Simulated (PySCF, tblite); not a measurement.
Isomers of C5H10OSi2. Method: GFN2-xTB as coded in tblite; computed harmonic values from a numerical Hessian at the method's own geometry, unscaled. The method is semi-empirical: single wavenumbers can be off by several per cent or more. Modes of hydrogen on silicon can be 10 to 20 % off. One conformer each.

Electronic energies: PBE0/pcSseg-1 single points on the GFN2-xTB geometries (PySCF, gas phase).

| SMILES | electronic energy, lowest = 0 (kcal/mol) |
| --- | --- |
| CC#C[Si@@H]1CC[SiH2]O1 | 0.0 |
| C=C[SiH2]C(=C=O)[SiH2]C | 35.3 |
| C=CCC(=C=O)[SiH2][SiH3] | 60.7 |
| CC(=O)[Si@@H]1C=CC[SiH2]1 | 37.3 |
| C=C1CO[SiH2]C(=C)[SiH2]1 | 36.5 |
| C#C[SiH2][C@H]1CCO[SiH2]1 | 44.3 |
| O=C1CC=C([SiH2][SiH3])C1 | 39.4 |

Q: How do GFN2-xTB zero-point energies change the relative energies?

A: 
| SMILES | ZPE (kcal/mol) | of it from modes above 1550 cm⁻¹ | electronic (kcal/mol) | with ZPE, lowest = 0 (kcal/mol) | lowest mode (cm⁻¹) | rings |
| --- | --- | --- | --- | --- | --- | --- |
| CC#C[Si@@H]1CC[SiH2]O1 | 82.2 | 43.0 | 0.0 | 0.0 | 16 | 1 |
| C=C[SiH2]C(=C=O)[SiH2]C | 78.3 | 44.4 | 35.3 | 31.4 | 12i | 0 |
| C=C1CO[SiH2]C(=C)[SiH2]1 | 80.4 | 43.4 | 36.5 | 34.7 | 43 | 1 |
| CC(=O)[Si@@H]1C=CC[SiH2]1 | 81.1 | 44.4 | 37.3 | 36.2 | 29 | 1 |
| O=C1CC=C([SiH2][SiH3])C1 | 78.3 | 42.2 | 39.4 | 35.5 | 22 | 1 |
| C#C[SiH2][C@H]1CCO[SiH2]1 | 80.6 | 41.9 | 44.3 | 42.7 | 33 | 1 |
| C=CCC(=C=O)[SiH2][SiH3] | 77.7 | 43.2 | 60.7 | 56.2 | 25 | 0 |

The zero-point energies span 4.5 kcal/mol, from `C=CCC(=C=O)[SiH2][SiH3]` to `CC#C[Si@@H]1CC[SiH2]O1`. Slightly imaginary modes are left out of the zero-point energy: `C=C[SiH2]C(=C=O)[SiH2]C` 12.0i cm⁻¹. The lowest isomer stays, but the order above it changes.

Q: And how do the electronic energies of GFN2-xTB itself compare?

A: `CC#C[Si@@H]1CC[SiH2]O1` 0.0; `C=C[SiH2]C(=C=O)[SiH2]C` 63.3; `C=C1CO[SiH2]C(=C)[SiH2]1` 34.4; `CC(=O)[Si@@H]1C=CC[SiH2]1` 66.0; `O=C1CC=C([SiH2][SiH3])C1` 42.2; `C#C[SiH2][C@H]1CCO[SiH2]1` 38.6; `C=CCC(=C=O)[SiH2][SiH3]` 64.2 kcal/mol, lowest = 0. Against the energies above, taken from the same isomer `CC#C[Si@@H]1CC[SiH2]O1`, the largest difference is 28.7 kcal/mol.

Q: What do entropy and thermal enthalpy add at 298.15 K and 1 bar (rigid rotor, harmonic oscillator, one conformer each)?

A: 
```csv
SMILES,point group,symmetry number,S (cal/(mol K)),H − H(0) (kcal/mol),ZPE + H − H(0) − TS (kcal/mol)
C=C1CO[SiH2]C(=C)[SiH2]1,C1,1,98.0,6.99,58.2
CC(=O)[Si@@H]1C=CC[SiH2]1,C1,1,104.9,7.53,57.4
C#C[SiH2][C@H]1CCO[SiH2]1,C1,1,101.4,7.23,57.6
C=CCC(=C=O)[SiH2][SiH3],C1,1,110.7,8.18,52.9
```

Not tabulated: `CC#C[Si@@H]1CC[SiH2]O1` (lowest mode only 16 cm⁻¹); `C=C[SiH2]C(=C=O)[SiH2]C` (lowest mode only 12i cm⁻¹); `O=C1CC=C([SiH2][SiH3])C1` (lowest mode only 22 cm⁻¹).

Wall-clock times with 18 atoms in the input: PBE0/pcSseg-1 NMR shielding in PySCF (7 runs), 34 to 81 s each. They ran on one thread of various Arm Neoverse processors. The hosts were shared with other jobs, which can slow a run.
